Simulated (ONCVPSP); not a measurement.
**Building the ONCV potential for thallium (PW91, non-relativistic).**

ONCVPSP 4.0.1 was run on this input:

```
# ATOM AND REFERENCE CONFIGURATION
# atsym  z   nc   nv     iexc    psfile
  Tl 81.00   11    4  -109134      upf
#
#   n    l    f
    1    0    2.00
    2    0    2.00
    2    1    6.00
    3    0    2.00
    3    1    6.00
    3    2   10.00
    4    0    2.00
    4    1    6.00
    4    2   10.00
    4    3   14.00
    5    0    2.00
    5    1    6.00
    5    2   10.00
    6    0    1.50
    6    1    1.50
#
# PSEUDOPOTENTIAL AND OPTIMIZATION
# lmax
    2
#
#   l,   rc,      ep,       ncon, nbas, qcut
    0    1.80    0.00    4    7    3.30
    1    1.80    0.00    4    8    8.80
    2    1.50    0.00    5   10    8.40
#
# LOCAL POTENTIAL
# lloc, lpopt,  rc(5),   dvloc0
    4    5    1.30    2.00
#
# VANDERBILT-KLEINMAN-BYLANDER PROJECTORs
# l, nproj, debl
    0    2    0.80
    1    3    1.20
    2    1    1.40
#
# MODEL CORE CHARGE
# icmod, fcfact, rcfact
    3    1.75    1.60
#
# LOG DERIVATIVE ANALYSIS
# epsh1, epsh2, depsh
   -4.00    5.00    0.02
#
# OUTPUT GRID
# rlmax, drl
    6.00    0.01
#
# TEST CONFIGURATIONS
# ncnf
    4
# nvcnf
#   n    l    f
    4
    5    1    6.00
    5    2   10.00
    6    0    2.00
    6    1    1.00
#
    4
    5    1    6.00
    5    2   10.00
    6    0    2.00
    6    1    0.00
#
    4
    5    1    6.00
    5    2   10.00
    6    0    1.00
    6    1    0.00
#
    4
    5    1    6.00
    5    2   10.00
    6    0    0.00
    6    1    0.00
#
```

Command:

```bash
oncvpspnr.x < Tl.dat > Tl.out
```

Output (shortened: citation, most of the input echo, consistency checks and plot data are left out):

```
ONCVPSP  (Optimized Norm-Conservinng Vanderbilt PSeudopotential)
scalar-relativistic version 4.0.1

#   n    l    f        energy (Ha)
    1    0    2.00    -2.8297265E+03
    2    0    2.00    -4.7526840E+02
    2    1    6.00    -4.5744877E+02
    3    0    2.00    -1.1261441E+02
    3    1    6.00    -1.0415730E+02
    3    2   10.00    -8.8365523E+01
    4    0    2.00    -2.4541162E+01
    4    1    6.00    -2.0849692E+01
    4    2   10.00    -1.4041864E+01
    4    3   14.00    -4.8517924E+00
    5    0    2.00    -3.8370414E+00
    5    1    6.00    -2.6232977E+00
    5    2   10.00    -6.9697541E-01
    6    0    1.50    -2.9358412E-01
    6    1    1.50    -1.0794883E-01

Reference configufation results
  iterations    25
  all-electron total energy (Ha)   -1.89671769D+04

Begin loop to  construct optimized pseudo wave functions
and semi-local pseudopoentials for all angular momenta

   Wellstate for l =  0  n =  7
     eigenvalue =   0.5064
     asymptotic potential =   1.0064
     half-point radius =  4.8987

Calculating optimized projector #   1

 for l=   0

    Fraction of norm inside rc  0.129788
    Optimizing pswf for qcut=   3.29 a_B^-1,  ecut=   5.43 Ha

optimize: ERROR ps0norm > uunorm, code will stop
```

oncvpspnr.x prints “scalar-relativistic version” in its banner although the run is non-relativistic.

The run stopped because the continuity conditions at rc already need more norm inside rc than the all-electron wave has, so norm conservation cannot be met.

The run took about 0.32 s on one core of a shared server CPU.
